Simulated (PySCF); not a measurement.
Screening by computed properties: pick the candidate that meets the target.

Species are written as SMILES; each is one conformer at its optimised geometry, gas phase (atoms past krypton carry core potentials, spin–orbit coupling is left out). Electronic properties by PySCF.

Dipoles, sizes and rotational constants follow the conformer. The torsions of the flexible species, by atom-mapped SMILES:
- `[OH:1][SiH2:2][C:3]([F:4])([F:5])[F:6]`: O1–Si2–C3–F4 -58°, H–O1–Si2–C3 66°
- `[CH3:1][O:2][CH:3]1[CH:4]=[CH:5]1`: C1–O2–C3–C4 -150°
- `[CH:1]#[C:2][CH2:3][CH2:4][OH:5]`: C2–C3–C4–O5 179°, H–O5–C4–C3 179°
- `[CH2:1]=[CH:2][CH2:3][CH:4]=[O:5]`: C1–C2–C3–C4 -132°, C2–C3–C4–O5 -4°
- `[O+:1]#[C:2][CH2:3][n:4]1[cH:5][cH:6][cH:7][cH:8]1`: C2–C3–N4–C5 -80°
- `[O:1]=[CH:2][CH:3]1[CH2:4][CH2:5]1`: O1–C2–C3–C4 145°

Question: Wanted: lowest triplet excitation (Tamm–Dancoff) below 4.7 eV (TDA PBE0/def2-SVPD) and HOMO–LUMO gap below 6.7 eV (PBE0/def2-SVPD), at PBE0-D3(BJ)/def2-SVP geometries. Which candidate meets both?
A. `C1(OC)C=C1`
B. `C=CCC=O`
C. `C#CCCO`
D. `O=C=[N][Sn]([Cl])([N]=C=O)[N]=C=O`
E. `[CH3][In]([CH3])[OH]`
F. `O[SiH2]C(F)(F)F`

Answer: B. Computed values:
| species | lowest triplet excitation (Tamm–Dancoff) | HOMO–LUMO gap |
| --- | --- | --- |
| C=CCC=O | 3.73 eV | 6.65 eV |
| C1(OC)C=C1 | 4.47 eV | 7.15 eV |
| O=C=[N][Sn]([Cl])([N]=C=O)[N]=C=O | 4.95 eV | 6.53 eV |
| [CH3][In]([CH3])[OH] | 5.13 eV | 6.78 eV |
| C#CCCO | 5.29 eV | 8.25 eV |
| O[SiH2]C(F)(F)F | 6.86 eV | 8.74 eV |

Question: Wanted: static isotropic polarisability between 60 au and 70 au (PBE0/def2-SVPD) and lowest singlet excitation below 5.5 eV (TDDFT PBE0/def2-SVPD), at PBE0-D3(BJ)/def2-SVP geometries. Which candidate meets both?
A. `[O+]#CCN1C=CC=C1`
B. `COC1C=C1`
C. `C#CCCO`
D. `O=C=[N][Sn]([Cl])([N]=C=O)[N]=C=O`
E. `O[SiH2]C(F)(F)F`
F. `[CH3][In]([CH3])[OH]`

Answer: F. Computed values:
```csv
species,static isotropic polarisability,lowest singlet excitation
O[SiH2]C(F)(F)F,45.7 au,7.27 eV
COC1C=C1,50.7 au,5.61 eV
C#CCCO,52.8 au,6.59 eV
[CH3][In]([CH3])[OH],67.1 au,5.37 eV
[O+]#CCN1C=CC=C1,78.3 au,2.02 eV
O=C=[N][Sn]([Cl])([N]=C=O)[N]=C=O,110.5 au,5.27 eV
```

Question: Wanted: smallest rotational constant between 2.4 GHz and 2.8 GHz (PBE0-D3(BJ)/def2-SVP) and electronic spatial extent ⟨r²⟩ about the centre of nuclear charge below 600 bohr² (PBE0/def2-SVPD), at PBE0-D3(BJ)/def2-SVP geometries. Which candidate meets both?
A. `[O+]#CCn1cccc1`
B. `C=CCC=O`
C. `C#CCCO`
D. `COC1C=C1`
E. `O[SiH2]C(F)(F)F`
F. `O=CC1CC1`

Answer: B. Computed values:
```
        species  smallest rotational constant  electronic spatial extent ⟨r²⟩ about the centre of nuclear charge
 [O+]#CCn1cccc1                     1.463 GHz                                                          865 bohr²
O[SiH2]C(F)(F)F                     1.853 GHz                                                          679 bohr²
         C#CCCO                     2.168 GHz                                                          544 bohr²
        C=CCC=O                     2.633 GHz                                                          481 bohr²
       O=CC1CC1                     3.042 GHz                                                          436 bohr²
       COC1C=C1                     3.275 GHz                                                          416 bohr²
```

Wall-clock times with 9 to 14 atoms in the input: PBE0-D3(BJ)/def2-SVP geometry optimisation (6 runs), 17 to 59 s each; TDDFT PBE0/def2-SVPD (8 runs), 24 s to 14 min each. They ran on one thread of various AMD EPYC, Arm Neoverse and Intel Xeon processors (where recorded). This isn't a like-for-like benchmark. Some hosts were shared with other jobs.
